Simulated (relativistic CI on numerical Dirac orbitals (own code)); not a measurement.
## At⁴³⁺: computed level list

Computed by Dirac-Coulomb-Breit CI, KLI orbitals optimised for each configuration, model QED (radiative potential, 1s self-energy scaled to tabulated hydrogen-like ionisation energies), unscaled Slater integrals (own radial code, finite nucleus).

Configurations in the expansion (outside the closed core [Ar] 3d10): 4s2 4p6 4d6, 4s2 4p6 4d5 4f, 4s2 4p5 4d7, 4s 4p6 4d7, 4s2 4p5 4d6 4f, 4s 4p6 4d6 4f, 4s2 4p6 4d5 5s, 4s2 4p6 4d4 4f 5s, 4s2 4p6 4d5 5d, 4s 4p6 4d6 5s, 4s2 4p6 4d5 6s, 4p6 4d8, 4p5 4d9, 4p5 4d8 4f, 4s2 4p6 4d4 5s2, 4s2 4p6 4d3 4f 5s2, 4s2 4p5 4d4 4f 5s2, 4s 4p6 4d4 4f 5s2. Double excitations out of closed p, d and f shells are left out; levels of such configurations are missing from the list, as are those of other unlisted configurations, and high levels can miss mixing partners.

The lowest level is 4s2 4p6 4d6 3F_4, with 40 % of that term; Hund's rules for 4s2 4p6 4d6 give 5D with J = 4, of which the calculation keeps J, while another term leads.

```
No.  Configuration  Term  J  E (cm⁻¹)   %  Next component (%)  Lifetime (s)
  1    4s2 4p6 4d6    3F  4         0  40               30 5D              
  2    4s2 4p6 4d6    3P  2     31786  38               21 3D      8.05e+01
  3    4s2 4p6 4d6    3P  0    111481  54               30 1S      2.25e-01
  4    4s2 4p6 4d6    5D  3    266845  61               25 3F      2.04e-06
  5    4s2 4p6 4d6    5D  4    272466  45               23 3H      2.25e-06
  6    4s2 4p6 4d6    5D  1    288260  46               30 3P      1.82e-06
  7    4s2 4p6 4d6    3G  5    305486  60               39 3H      1.00e-05
  8    4s2 4p6 4d6    3H  6    305800  65               34 1I      3.80e-02
  9    4s2 4p6 4d6    3F  2    334644  47               22 1D      3.35e-06
 10    4s2 4p6 4d6    3D  3    341270  31               27 3G      5.04e-06
 11    4s2 4p6 4d6    3P  0    377046  65               28 1S      9.22e-05
 12    4s2 4p6 4d6    3P  1    397422  66               27 3D      4.58e-06
 13    4s2 4p6 4d6    1G  4    398667  44               26 3G      7.14e-05
 14    4s2 4p6 4d6    3D  2    401391  31               22 3P      1.52e-05
 15    4s2 4p6 4d6    3F  3    406703  56               36 1F      6.91e-06
 16    4s2 4p6 4d6    5D  2    560438  63               26 3P      9.22e-07
 17    4s2 4p6 4d6    5D  0    574980  63               35 1S      8.28e-07
 18    4s2 4p6 4d6    3H  4    585871  41               36 3F      1.14e-06
 19    4s2 4p6 4d6    5D  3    597872  31               22 3D      1.23e-06
 20    4s2 4p6 4d6    3H  5    602774  60               39 3G      2.01e-06
 21    4s2 4p6 4d6    1I  6    617249  65               34 3H      3.29e-06
 22    4s2 4p6 4d6    3F  3    630216  42               39 3G      1.80e-06
 23    4s2 4p6 4d6    3D  1    638977  50               41 3P      1.46e-06
 24    4s2 4p6 4d6    1G  4    649725  51               33 3G      2.29e-06
 25    4s2 4p6 4d6    3F  2    654510  35               30 3P      2.00e-06
 26    4s2 4p6 4d6    3F  2    705658  66               20 3P      1.26e-06
 27    4s2 4p6 4d6    3F  4    720716  62               32 1G      2.00e-06
 28    4s2 4p6 4d6    1D  2    793383  77                9 3P      2.15e-06
 29    4s2 4p6 4d6    1S  0    868102  79               18 3P      1.48e-06
 30    4s2 4p6 4d6    3P  1    885139  61               39 5D      5.37e-07
```

Energies count from the lowest computed level; lifetimes are radiative, by E1, M1, E2, M2, E3 decay to levels of this space only.

The mean weight of the leading LS term, summed over parents, in these 30 levels is 53 %, and that of the leading jj configuration (from the same eigenvectors) 97 %, so jj coupling describes them better and the LS labels are nominal.

At this charge energies of transitions that change n are usually good to better than 1 %, and those within a shell (Δn = 0) to a few per cent.

LS names give the leading component of a level, which can be under half, so a name can repeat, a term be missing and a line seem to break the LS rules.

Time and hardware: the calculation behind this took 12 s of wall time on one thread of Intel Xeon Platinum 8259CL (Skylake/Cascade Lake). The host was shared, so the time is rough.
